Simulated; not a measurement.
Values are calculated unless marked as measured or tabulated.
All-electron atom: Cf3+ in [Rn] 5f9.

Level of theory: Dirac Kohn-Sham, LDA (Slater exchange, Perdew-Wang correlation), spin-unpolarised, spherical densities, finite nucleus; open shells fill j = l - 1/2 first; Fermi nuclear charge, rms radius 5.84 fm (estimated from 0.836 A^(1/3) + 0.57 fm) (a radial shooting solver on a logarithmic mesh with Libxc functionals).

Energy parts (eV):
part                       energy
total                  -899552.52
kinetic                1141351.34
electron-nucleus      -2356641.43
Hartree                 329945.09
exchange-correlation    -14207.52

Orbitals (lengths in bohr, moments of r in powers of bohr; <r^-3> diverges for s and p1/2; r(max) is where P^2 peaks):
| orbital | occ. | eigenvalue (eV) | <r^-3> | <r^2> | <r> | r(max) |
|---|---|---|---|---|---|---|
| 1s1/2 | 2 | -135039.2 | - | 0.0002184 | 0.01241 | 0.007220 |
| 2s1/2 | 2 | -25871.21 | - | 0.003181 | 0.05120 | 0.04401 |
| 2p1/2 | 2 | -25045.87 | - | 0.002153 | 0.04102 | 0.03076 |
| 2p3/2 | 4 | -19785.59 | 44540 | 0.003310 | 0.05209 | 0.04051 |
| 3s1/2 | 2 | -6681.592 | - | 0.02063 | 0.1337 | 0.1247 |
| 3p1/2 | 2 | -6295.377 | - | 0.01837 | 0.1250 | 0.1148 |
| 3p3/2 | 4 | -5063.531 | 11360 | 0.02441 | 0.1448 | 0.1340 |
| 3d3/2 | 4 | -4449.103 | 2036 | 0.01816 | 0.1244 | 0.1025 |
| 3d5/2 | 6 | -4208.563 | 1506 | 0.01975 | 0.1301 | 0.1075 |
| 4s1/2 | 2 | -1783.388 | - | 0.09442 | 0.2889 | 0.2765 |
| 4p1/2 | 2 | -1604.219 | - | 0.09325 | 0.2859 | 0.2716 |
| 4p3/2 | 4 | -1272.661 | 3103 | 0.1194 | 0.3242 | 0.3083 |
| 4d3/2 | 4 | -987.3602 | 529.7 | 0.1168 | 0.3184 | 0.2950 |
| 4d5/2 | 6 | -927.8303 | 380.2 | 0.1248 | 0.3295 | 0.3052 |
| 4f5/2 | 6 | -551.5782 | 97.61 | 0.1142 | 0.3132 | 0.2554 |
| 4f7/2 | 8 | -535.2587 | 90.53 | 0.1180 | 0.3185 | 0.2598 |
| 5s1/2 | 2 | -428.9852 | - | 0.3891 | 0.5897 | 0.5645 |
| 5p1/2 | 2 | -355.6088 | - | 0.4158 | 0.6082 | 0.5766 |
| 5p3/2 | 4 | -270.7493 | 789.7 | 0.5334 | 0.6892 | 0.6503 |
| 5d3/2 | 4 | -162.8367 | 114.8 | 0.6507 | 0.7568 | 0.6911 |
| 5d5/2 | 6 | -150.2054 | 80.81 | 0.6995 | 0.7847 | 0.7146 |
| 6s1/2 | 2 | -84.3028 | - | 1.862 | 1.291 | 1.184 |
| 6p1/2 | 2 | -62.2304 | - | 2.289 | 1.428 | 1.280 |
| 6p3/2 | 4 | -48.3181 | 122.5 | 3.121 | 1.668 | 1.485 |
| 5f5/2 | 6 | -33.5756 | 10.94 | 1.502 | 1.115 | 0.8592 |
| 5f7/2 | 3 | -31.8400 | 9.837 | 1.595 | 1.147 | 0.8768 |

The highest occupied level is 5f7/2 at -31.840 eV. The electron density at the nucleus is 1.023e+07 e/bohr^3. The density falls to 0.001 e/bohr^3 at r = 3.39 bohr.

Run on one thread of a shared host, so times are rough (Arm Neoverse N1): 0.25 s of CPU time, 0.26 s wall, 15 iterations on 2259 mesh points.
